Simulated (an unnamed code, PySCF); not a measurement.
Energy difference R1 + R2 → P1, each structure at its B3LYP-D3(BJ)/def2-TZVP stationary point, reached from a drawn start; harmonic modes at that level show minima.
P1, CH5O (SMILES C.[OH]) (charge 0, multiplicity 2):
```xyz
7

C     -0.20758    -0.10072    -0.82725
H      0.85227    -0.34854    -0.87086
H     -0.34013     0.97622    -0.92521
H     -0.72791    -0.60373    -1.64132
H     -0.62603    -0.43763     0.12270
O      0.25811    -0.09968     2.27034
H      0.79098     0.61429     1.87129
```
R1: CH4 (SMILES C), charge 0, multiplicity 1.
R2: OH (SMILES [OH]), charge 0, multiplicity 2.

P less R. No zero-point or thermal terms; singlets are restricted closed shells; open shells are unrestricted; no spin–orbit coupling. One arrangement of each flexible species, with no search for the lowest. No counterpoise correction.

Correlated levels freeze the cores.

Programs: unnamed code; PySCF for the D3/D4 terms. Each number belongs to the level named beside it.

```tsv
level	reaction energy (kJ/mol)
HF/aug-cc-pVDZ	3.1
BLYP-D3(BJ)/def2-TZVPPD	-5.4
r2SCAN-D4/def2-TZVPPD	-4.9
B3LYP-D4/def2-TZVPPD	-3.1
BHLYP-D4/def2-TZVPPD	-2.4
CAM-B3LYP-D3(BJ)/def2-TZVPPD	-3.8
B2PLYP-D3(BJ)/def2-TZVPPD	-2.7
SCS-MP2/aug-cc-pVDZ	___
CCSD(T)/aug-cc-pVDZ	___
```

Task: Some entries are withheld; supply them.

Result: 
- SCS-MP2/aug-cc-pVDZ, reaction energy (kJ/mol): -2.0
- CCSD(T)/aug-cc-pVDZ, reaction energy (kJ/mol): -3.9
